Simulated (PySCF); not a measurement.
Species: 4-ethyl-1,3-dioxolan-2-one, C5H8O3.
InChI=1S/C5H8O3/c1-2-4-3-7-5(6)8-4/h4H,2-3H2,1H3/t4-/m1/s1

Torsions of this conformer, `[CH3:1][CH2:2][C@@H:3]1[CH2:4][O:5][C:6](=[O:7])[O:8]1`: C1–C2–C3–C4 179°.

The closed-shell ground state was solved at several levels (PySCF, density fitting, gas phase, non-relativistic). Isolated species at its GFN2-xTB geometry (one conformer only).

| level | basis functions | total energy (Eh) | HOMO (eV) | LUMO (eV) | gap (eV) | dipole (D) |
| --- | --- | --- | --- | --- | --- | --- |
| PBE0/pcSseg-1 | 176 | -420.5257 | -8.54 | 0.97 | 9.51 | 5.68 |
| PBE0/def2-SVPD | 233 | -420.2895 | -8.66 | 0.32 | 8.98 | 5.66 |

Problem. Estimate the row for B3LYP/pcJ-1, a basis of 296 functions; the other rows only guide the guess.

Solution. Total energy -421.0501 Eh, HOMO -8.22 eV, LUMO 0.66 eV, gap 8.88 eV, dipole 5.66 D.

Problem. Over all these levels, which gives the widest orbital gap and which the narrowest?

Solution. PBE0/pcSseg-1 (global hybrid, 25 % exact exchange) has the widest, 9.51 eV, and B3LYP/pcJ-1 (global hybrid, 20 % exact exchange) the narrowest, 8.88 eV. Functional and basis both differ between the two, so the spread mixes both effects.

Problem. How far do the dipole and the HOMO energy spread over the levels?

Solution. The dipole runs from 5.66 to 5.68 D (mean 5.67 D) and the HOMO from -8.66 to -8.22 eV.

Wall times with 16 atoms in the input: PBE0/pcSseg-1 NMR shielding, 24 s; TDDFT PBE0/def2-SVPD, 50 s; B3LYP/pcJ-1 indirect spin-spin coupling, 78 s. They ran on one thread (processor not recorded). The times give a sense of scale, and aren't a controlled comparison.
